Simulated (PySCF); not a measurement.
Structure elucidation problem

An unknown has the formula C$_{6}$H$_{5}$FO. Its calculated NMR data are:

1H NMR (300 MHz, computed): δ 7.13 (m, 2H), 6.84 (m, 2H), 4.01 (br s, 1H).

13C{1H} NMR (computed): δ 166.5 (C), 160.5 (C), 122.5 (CH, 2C), 120.3 (CH, 2C).

Non-relativistic Hamiltonian, rapidly exchanging positions averaged, one computed conformer, isolated molecule. Structure optimised with PBE0-D3(BJ)/def2-TZVP; σ from GIAO-B97-2/pcSseg-2; PySCF 2.14.0 with density-fitted response routines.

Shifts are taken against calculated references (same method and geometry level): 1H (σ = 31.64 ppm), 13C (σ = 185.38 ppm) against TMS.

Which of these isomers gave the spectra?
A. Oc1ccccc1F
B. Oc1ccc(F)cc1
C. Oc1cccc(F)c1

## Answers

B. 

Rings plus π bonds: 4 (1 ring in the answer). 4 carbon signals for 6 carbons: some carbons are equivalent by symmetry or fast rotation. Carbon types of the structure: 2 × C, 4 × CH, leaving 1 H on heteroatoms. δC 166.5: aromatic carbon bearing fluorine; the electronegative substituent deshields the carbon that carries it. δC 160.5: aromatic carbon bearing oxygen; an ipso carbon deshielded by its heteroatom. δC 122.5, 120.3: aromatic CH. δH 7.13, 6.84: hydrogen on an aromatic CH. δH 4.01: hydrogen on a phenol-type oxygen; labile proton, position sensitive to the medium.

The others: Oc1ccccc1F would give 6 carbon signals, not 4; Oc1cccc(F)c1 would give 6 carbon signals, not 4.

OH and NH positions are those of a molecule without intermolecular hydrogen bonds; in solution they move with solvent, concentration and temperature, and exchange usually removes their couplings. Splittings by 19F in the carbon and heteronuclear signals aren't shown, as no couplings were computed. Shifts are as computed. Against solution values, carbons near 30 ppm lie about +3 ppm off and those near 130 ppm about +7 ppm. Of 1211 compounds with measured shifts, 218 miss one by over three times the rms of a fit or turn the order of signals round; such compounds aren't used in these exercises. No couplings were computed; multiplicities are counted from neighbouring protons, with m where these are inequivalent, close in shift, in a saturated or five-membered ring or joined by F or P, and br s for small geminal =CH2 splittings.

Run times: 3 timed runs behind this (B97-2/pcSseg-2 NMR shielding; inputs of 13 atoms) took 48 to 61 s of wall time each, on one thread of various Arm Neoverse and Intel Xeon processors. The hosts were shared with other jobs, which can slow a run.
